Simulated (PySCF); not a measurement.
# C2H10GeOSi

C2H10GeOSi is a small molecule, neutral, singlet. The structure, one conformer, was relaxed in the gas phase by PBE0-D3(BJ)/def2-SVP. No frequency run checks that it is a minimum.

SMILES: C[Si](C)(O)[GeH3]

```xyz
15

Si   -0.146    0.292   -0.251
C     0.095   -0.742   -1.787
C     1.461    1.125    0.247
Ge   -0.928   -1.039    1.576
O    -1.327    1.421   -0.640
H     0.866   -1.510   -1.620
H     0.419   -0.107   -2.627
H    -0.838   -1.247   -2.078
H     1.332    1.770    1.130
H     1.843    1.748   -0.578
H     2.227    0.372    0.491
H     0.169   -1.966    2.141
H    -1.397   -0.135    2.741
H    -2.128   -1.925    1.184
H    -1.701    1.914    0.096
```
Atom numbers follow the order of the file, from 1.

Shieldings: GIAO PBE0/pcSseg-1. Shifts are against computed references at the same level: C TMS (σ 184.4 ppm), H TMS (σ 31.27 ppm), Si TMS (σ 352.0 ppm). Core levels by delta-SCF with SCAN, pcX-2 on the ionised atom and pcseg-1 elsewhere, spin-free X2C (2p3/2 is the spin-free 2p value less a third of a first-order spin-orbit splitting); from the vacuum level, for chosen atoms.

(1) Give the NMR and core-level values of the distinct atoms.

(2) By CAM-B3LYP/def2-SVPD (TDDFT singlets, Tamm-Dancoff triplets, ionisation by delta-SCF), where does absorption start, and what does vertical ionisation take?

Results:

(1) 
| atoms | bonded to | σ (ppm) | δ (ppm) | core level (eV) |
| --- | --- | --- | --- | --- |
| Si1 | 2 C + 1 Ge + 1 O | 326.7 | 25.3 | 2p3/2 106.68 |
| C2 | 1 Si + 3 H | 182.4 | 2.0 | 1s 290.11 |
| C3 | 1 Si + 3 H | 178.8 | 5.6 | 1s 290.11 |
| Ge4 | 1 Si + 3 H | 1690.5 | - | - |
| O5 | 1 Si + 1 H | 288.3 | - | 1s 538.16 |
| H6 H7 H8 | 1 C | 30.85 | 0.42 | - |
| H9 H10 H11 | 1 C | 30.93 | 0.34 | - |
| H12 H13 H14 | 1 Ge | 28.01 | 3.25 | - |
| H15 | 1 O | 30.69 | 0.58 | - |

Values are those of this one static structure, with the three H of a rotating XH3 group averaged; atoms that internal rotation interchanges would show their mean in an NMR spectrum.

(2) The lowest singlet lies at 6.45 eV (f 0.027), the strongest of the first 6 at 7.79 eV (f 0.246), the lowest triplet at 5.95 eV; vertical ionisation takes 9.48 eV.

Shieldings and excitations lack spin-orbit coupling, which matters at and next to atoms heavier than Zn.

Cost: 3 timed runs behind this (inputs of 15 atoms) took 23 to 86 s of wall time each, on one thread of Arm Neoverse V1. For example: PBE0/pcSseg-1 NMR shielding, 23 s; TDDFT CAM-B3LYP/def2-SVPD, 86 s. This isn't a like-for-like benchmark. The hosts were shared, so the times are rough.
